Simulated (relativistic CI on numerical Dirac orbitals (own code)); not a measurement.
**Level scheme of At45+**

Method of calculation: Dirac-Coulomb-Breit CI, orbitals from a KLI potential per configuration, model QED, unscaled Slater integrals (own radial code, finite nucleus).

CI space (outside the closed core [Ar] 3d10): 4s²4p⁶4d⁴, 4s²4p⁶4d³4f, 4s²4p⁵4d⁵, 4s4p⁶4d⁵, 4s4p⁶4d⁴4f, 4s²4p⁶4d³5s, 4s²4p⁶4d³5d, 4s²4p⁶4d³5g, 4p⁶4d⁶, 4p⁵4d⁷, 4s²4p⁶4d²5s², 4s²4p⁶4d4f5s², 4s4p⁶4d²4f5s², 4s²4p⁶4d5s²5d. Double excitations out of closed p, d and f shells are left out; levels of such configurations are missing from the list, as are those of other unlisted configurations, and high levels can miss mixing partners.

The lowest level is 4s²4p⁶4d⁴ ³P0, with 60 % of that term; Hund's rules for 4s²4p⁶4d⁴ give ⁵D with J = 0, of which the calculation keeps J, while another term leads.

```
No.  Configuration  Term  J  E (cm⁻¹)   %  Lifetime (s)   jj configuration (%)
  1      4s²4p⁶4d⁴    ³P  0         0  60                         4d3/2^4 (99)
  2      4s²4p⁶4d⁴    ⁵D  1    271012  57      2.07e-06     4d3/2^3 4d5/2 (99)
  3      4s²4p⁶4d⁴    ³F  4    323228  28                   4d3/2^3 4d5/2 (99)
  4      4s²4p⁶4d⁴    ⁵D  2    332996  32      2.62e-04     4d3/2^3 4d5/2 (96)
  5      4s²4p⁶4d⁴    ³F  3    346056  30      8.42e-03     4d3/2^3 4d5/2 (97)
  6      4s²4p⁶4d⁴    ⁵D  0    577530  67      8.56e-07   4d3/2^2 4d5/2^2 (99)
  7      4s²4p⁶4d⁴    ⁵D  2    579750  54      1.19e-06   4d3/2^2 4d5/2^2 (96)
  8      4s²4p⁶4d⁴    ³H  4    592728  40      2.03e-06   4d3/2^2 4d5/2^2 (99)
  9      4s²4p⁶4d⁴    ⁵D  3    597970  49      2.06e-06   4d3/2^2 4d5/2^2 (96)
 10      4s²4p⁶4d⁴    ³H  5    617060  66      4.09e-06  4d3/2^2 4d5/2^2 (100)
 11      4s²4p⁶4d⁴    ¹I  6    631785  54      8.82e-03  4d3/2^2 4d5/2^2 (100)
 12      4s²4p⁶4d⁴    ³D  1    633248  43      2.10e-06   4d3/2^2 4d5/2^2 (97)
 13      4s²4p⁶4d⁴    ³F  3    646818  45      3.08e-06   4d3/2^2 4d5/2^2 (98)
 14      4s²4p⁶4d⁴    ³G  4    651607  53      1.00e-05   4d3/2^2 4d5/2^2 (99)
 15      4s²4p⁶4d⁴    ³F  2    656850  33      6.69e-06   4d3/2^2 4d5/2^2 (98)
 16      4s²4p⁶4d⁴    ³F  2    707613  51      1.66e-06   4d3/2^2 4d5/2^2 (98)
 17      4s²4p⁶4d⁴    ³F  4    727632  65      6.03e-06   4d3/2^2 4d5/2^2 (98)
 18      4s²4p⁶4d⁴    ¹D  2    776925  45      2.55e-05   4d3/2^2 4d5/2^2 (96)
 19      4s²4p⁶4d⁴    ³P  0    841786  53      4.78e-06   4d3/2^2 4d5/2^2 (89)
 20      4s²4p⁶4d⁴    ⁵D  4    900869  40      9.62e-07     4d3/2 4d5/2^3 (97)
 21      4s²4p⁶4d⁴    ³F  3    904891  41      8.60e-07     4d3/2 4d5/2^3 (98)
 22      4s²4p⁶4d⁴    ³D  1    924628  48      6.93e-07     4d3/2 4d5/2^3 (98)
 23      4s²4p⁶4d⁴    ³G  5    932902  66      1.73e-06    4d3/2 4d5/2^3 (100)
 24      4s²4p⁶4d⁴    ³H  6    937644  54      2.06e-06    4d3/2 4d5/2^3 (100)
 25      4s²4p⁶4d⁴    ³F  2    963575  46      1.08e-06     4d3/2 4d5/2^3 (97)
 26      4s²4p⁶4d⁴    ³D  3    971941  36      1.45e-06     4d3/2 4d5/2^3 (99)
 27      4s²4p⁶4d⁴    ¹S  0   1000156  73      1.88e-06     4d3/2 4d5/2^3 (86)
 28      4s²4p⁶4d⁴    ³P  1   1029322  88      1.21e-06     4d3/2 4d5/2^3 (99)
 29      4s²4p⁶4d⁴    ³F  3   1030593  64      1.71e-06    4d3/2 4d5/2^3 (100)
 30      4s²4p⁶4d⁴    ¹G  4   1035786  64      1.51e-06     4d3/2 4d5/2^3 (98)
```

Energies count from the lowest computed level; lifetimes are radiative, by E1, M1, E2, M2, E3 decay to levels of this space only; some are left blank where a channel outside the calculation adds to the decay or the decay crosses a small, uncertain gap. Filled j subshells are mostly left out of the jj labels.

The mean weight of the leading LS term, summed over parents, in these 30 levels is 52 %, and that of the leading jj configuration (from the same eigenvectors) 97 %, so jj coupling describes them better and the LS labels are nominal.

At this charge energies of transitions that change n are usually good to better than 1 %, and those within a shell (Δn = 0) to a few per cent.

LS names give the leading component of a level, which can be under half, so a name can repeat, a term be missing and a line seem to break the LS rules.

Cost: the calculation behind this took 1.3 s on one thread of Arm Neoverse V2. The host was shared, so the time is rough.
